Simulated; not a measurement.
Gas-phase electronic energies from the program, PBE0-D4/def2-TZVP geometries. CCSD(T)/CBS is the MP2 limit (def2-TZVPP, def2-QZVPP) plus CCSD(T) − MP2 in def2-TZVPP, frozen cores. Functionals use def2-TZVPP. B3LYP here is the variant with VWN-RPA as its local correlation; programs differ in this. One conformer a species, not always the lowest.

Consider the redistribution: `BO[SiH2][SiH2]O` + `BCB` → `BC[SiH2]O` + `BO[SiH2]B`.

(1) Is it downhill or uphill in electronic energy at CCSD(T)/CBS, and by how much? (An estimate is asked.)

(2) What do these levels give: B3LYP-D4, r2SCANh-D4, CAM-B3LYP-D4, B2PLYP, BLYP, r2SCANh, LC-ωPBE, RPA@PBE/def2-TZVPP, HF/def2-TZVPP, CCSD(T)/def2-TZVPP, MP2/CBS(def2), CCSD/CBS(def2)? (Best estimate.)

(3) What do rigid-rotor, harmonic-oscillator terms from PBE0-D4/def2-TZVP frequencies (298.15 K, 1 bar) make of the CCSD(T)/CBS value? (An estimate is asked.)

Largest T1 diagnostic among the species: 0.013.

Answers

(1) The program gave: Uphill: ΔE = +9.7 kJ/mol.

(2) Computed: B3LYP-D4 14.6, r2SCANh-D4 12.9, CAM-B3LYP-D4 13.3, B2PLYP 11.7, BLYP 15.3, r2SCANh 12.6, LC-ωPBE 13.3, RPA@PBE/def2-TZVPP 8.2, HF/def2-TZVPP 7.2, CCSD(T)/def2-TZVPP 8.9, MP2/CBS(def2) 9.8, CCSD/CBS(def2) 9.0 kJ/mol.

(3) The program gave: ΔZPE = -0.6 kJ/mol, ΔH = +8.7 kJ/mol, ΔS = -3 J/(mol·K), ΔG = +9.5 kJ/mol. Modes under 50 cm⁻¹ make the entropy rough.

From BLYP to BHLYP (50 % exact exchange), in def2-TZVPP and without D4, ΔE moves by −4.3 kJ/mol. At CCSD(T), def2-SVP lies +3.9 kJ/mol from the extrapolated value and def2-TZVPP −0.8 kJ/mol. Leaving LDA and LC-ωPBE aside and taking each functional with its dispersion term where it has one, the values, not all of them listed here, spread over 9.0 kJ/mol, from ωB97M-V to PBE-D4.

Wall times of runs on species here (9 to 12 atoms): PBE-D4/def2-TZVPP single point (4 runs), 1.9 to 3.1 s each; PBE0-D4/def2-TZVPP single point (4 runs), 1.9 to 3.6 s each; B3LYP-D4/def2-TZVPP single point (4 runs), 2.5 to 6 s each; B97M-V/def2-TZVPP single point (4 runs), 6.5 to 12 s each; PBE0-D4/def2-TZVP relaxation (4 runs), 13 to 98 s each; CCSD(T)/def2-TZVPP single point (4 runs), 20 s to 4.8 min each. They ran on 2 to 4 threads of various AMD EPYC and Arm Neoverse processors. The hosts were shared with other jobs. The program was a development build.
